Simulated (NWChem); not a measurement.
```csv
,SMILES,formula,geometry optimised at
A,NB1COC=N1,C2H5BN2O,PBE-D3(BJ)/def2-SVP
B,O1C=CSC1,C3H4OS,B3LYP/6-31G* (spherical d)
C,S[Se]Cl,HSeSCl,PBE-D3(BJ)/def2-SVP
D,[Br][GaH][Cl],GaHBrCl,PBE0/def2-SVP
```

Q: Rank by dipole moment, lowest first, as NWChem gives it at TPSS/6-311G**. Flexible species stand in one conformer each, which need not be the lowest.

A: B (0.81 D), D (1.65 D), C (2.16 D), A (2.44 D)
